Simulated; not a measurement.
System: palladium atom, Pd, charge 0, multiplicity 1.

Wanted: ionisation energy (to the doublet state of charge +1; each state is the SCF solution reached for its spin), in eV. Conventions: valence correlation only, UHF/UKS for unpaired electrons, spin-orbit terms neglected. Frozen are the shells of the preceding noble gas and the d and f shells that filled before the atom's block. Elements after Kr use the def2 effective core potentials (scalar-relativistic). Basis-set limits of correlation are two-point, X^-3; Hartree-Fock from the larger set.

CCSD(T)/CBS(def2-TZVPPD,def2-QZVPPD) gives 8.47 eV.

Q: Another calculation gave 9.18 eV. Which level was it?
A) r2SCAN/def2-TZVPD
B) SVWN5/def2-TZVPD
C) wB97X-V/def2-TZVPD
D) B3LYP/def2-TZVPD

A: B, SVWN5/def2-TZVPD. The others give 8.57 (B3LYP), 8.37 (r2SCAN), 8.24 (wB97X-V) eV.
